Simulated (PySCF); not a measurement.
Electronic absorption of C6H9ClO

Compound: C6H9ClO.
Numbering: `[CH3:1][C@H:2]1[CH2:3][C@@H:4]([C:5](=[O:6])[Cl:7])[CH2:8]1` (hydrogens: H9, H10, H11 on C1; H12 on C2; H13, H14 on C3; H15 on C4; H16, H17 on C8)

Geometry (GFN2-xTB, Å), atoms numbered from 1 in this order:
```
atom  x, y, z in Å
C1    -2.0803   -0.1064    0.4150
C2    -0.8927    0.5132   -0.2969
C3     0.2229    1.0669    0.6094
C4     1.2594    0.2072   -0.1325
C5     2.0267   -0.7439    0.7100
O6     1.9105   -0.9842    1.8633
Cl7    3.2096   -1.6520   -0.2627
C8     0.1103   -0.4782   -0.9159
H9    -2.7256   -0.6164   -0.2972
H10   -2.6618    0.6616    0.9203
H11   -1.7435   -0.8276    1.1563
H12   -1.2384    1.2507   -1.0230
H13    0.1148    0.7709    1.6505
H14    0.3916    2.1392    0.5564
H15    1.9357    0.7634   -0.7802
H16   -0.0613   -1.5071   -0.6060
H17    0.2152   -0.4453   -1.9969
```

The calculation used PySCF 2.14.0, density-fitted response routines, TDDFT B3LYP/def2-SVPD, vertical, gas phase, core orbitals frozen in the response.

**Question.** List the vertical singlet excitations with oscillator strengths and describe the spectrum.

**Answer.** 

| state | E (eV) | λ (nm) | f | main configurations (H = HOMO, L = LUMO) |
| --- | --- | --- | --- | --- |
| S1 | 5.14 | 241.0 | 0.0016 | H→L (94%) |
| S2 | 6.01 | 206.2 | 0.0031 | H-1→L (93%) |
| S3 | 6.57 | 188.7 | 0.0083 | H-2→L (95%) |
| S4 | 6.65 | 186.6 | 0.023 | H-3→L (83%), H→L+2 (9%) |
| S5 | 6.89 | 179.9 | 0.020 | H-4→L (80%) |
| S6 | 7.15 | 173.5 | 0.015 | H-5→L (86%) |
| S7 | 7.62 | 162.7 | 0.0053 | H→L+1 (87%) |
| S8 | 7.64 | 162.3 | 0.094 | H-6→L (57%), H-1→L+2 (18%), H→L+2 (14%) |

Triplets, Tamm–Dancoff:

| state | E (eV) | λ (nm) | main configurations (H = HOMO, L = LUMO) |
| --- | --- | --- | --- |
| T1 | 4.64 | 267.0 | H→L (94%) |
| T2 | 5.74 | 215.8 | H-3→L (57%), H-4→L (17%) |
| T3 | 5.86 | 211.8 | H-1→L (95%) |

The lowest singlet lies at 5.14 eV (241 nm, ultraviolet) and is very weak; its leading configuration is HOMO→LUMO (94%). The most intense listed level is S8 at 7.64 eV (162 nm, f = 0.094), 2.49 eV above S1. It is the last of those listed, so stronger ones may follow. Löwdin shares by element: HOMO oxygen 47%, chlorine 23%, carbon 17% or more; LUMO carbon 46% or more, oxygen 32%, chlorine 11%. Orbital energies (eV): HOMO-3 -9.01, HOMO-2 -8.82, HOMO-1 -8.55, HOMO -8.19, LUMO -1.33, LUMO+1 0.23, LUMO+2 0.33. The listed states span 2.49 eV, and the widest gap between neighbours is 0.87 eV (S1 to S2). Of the 8 states listed, 4 reach f = 0.01 and none stays under 0.0005. Only the lowest 8 singlets were computed, as vertical energies without vibronic structure.

Time: 66 s wall. Hardware: an Arm Neoverse V1 with one thread, no GPU, shared host.

One conformer stands for the species.
